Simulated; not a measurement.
Species: Ds I. Configuration: [Rn] 5f14 6d9 7s1 (a chosen configuration; the ground configuration is not known).

Calculated with a radial shooting solver on a logarithmic mesh with Libxc functionals: Dirac Kohn-Sham, PBEsol, spin-unpolarised, spherical densities, finite nucleus; open shells fill j = l - 1/2 first; Fermi nuclear charge, rms radius 6.05 fm (estimated from 0.836 A^(1/3) + 0.57 fm).

Energy parts (eV):
| part | energy |
|---|---|
| total | -1225920.61 |
| kinetic | 1714348.58 |
| electron-nucleus | -3362674.23 |
| Hartree | 440564.08 |
| exchange-correlation | -18159.04 |

Orbitals (lengths in bohr, moments of r in powers of bohr; r(90%) holds 90 % of the orbital's charge):
orbital  occ.  eigenvalue (eV)  r(90%)  small-component weight
1s1/2       2        -182135.6  0.0193                1.96e-01
2s1/2       2        -36668.08  0.0673                4.83e-02
2p1/2       2        -35713.71  0.0569                4.89e-02
2p3/2       4        -25934.49  0.0743                3.74e-02
3s1/2       2        -9764.800   0.164                1.69e-02
3p1/2       2        -9295.699   0.156                1.70e-02
3p3/2       4        -6942.024   0.188                1.36e-02
3d3/2       4        -6200.598   0.167                1.35e-02
3d5/2       6        -5788.825   0.175                1.28e-02
4s1/2       2        -2751.530   0.340                6.56e-03
4p1/2       2        -2522.679   0.338                6.49e-03
4p3/2       4        -1857.308   0.397                5.17e-03
4d3/2       4        -1499.019   0.394                4.94e-03
4d5/2       6        -1389.403   0.409                4.66e-03
4f5/2       6        -918.4587   0.393                4.31e-03
4f7/2       8        -886.4633   0.400                4.20e-03
5s1/2       2        -693.9283   0.663                2.45e-03
5p1/2       2        -592.6565   0.680                2.35e-03
5p3/2       4        -404.9927   0.799                1.81e-03
5d3/2       4        -257.0229   0.865                1.57e-03
5d5/2       6        -230.1740   0.903                1.46e-03
5f5/2       6         -57.6964    1.13                1.02e-03
5f7/2       8         -52.3369    1.16                9.82e-04
6s1/2       2        -116.9598    1.38                6.96e-04
6p1/2       2         -81.7575    1.50                6.02e-04
6p3/2       4         -45.2207    1.87                3.98e-04
6d3/2       4          -7.2467    2.84                1.98e-04
6d5/2       5          -4.8415    3.19                1.63e-04
7s1/2       1          -8.0247    3.91                8.88e-05
7p1/2       0          -2.2833    5.65                4.45e-05

The highest occupied level is 6d5/2 at -4.842 eV. The electron density at the nucleus is 2.913e+07 e/bohr^3.

Run time: the calculation behind this took 0.26 s of wall time on one thread (processor not recorded).
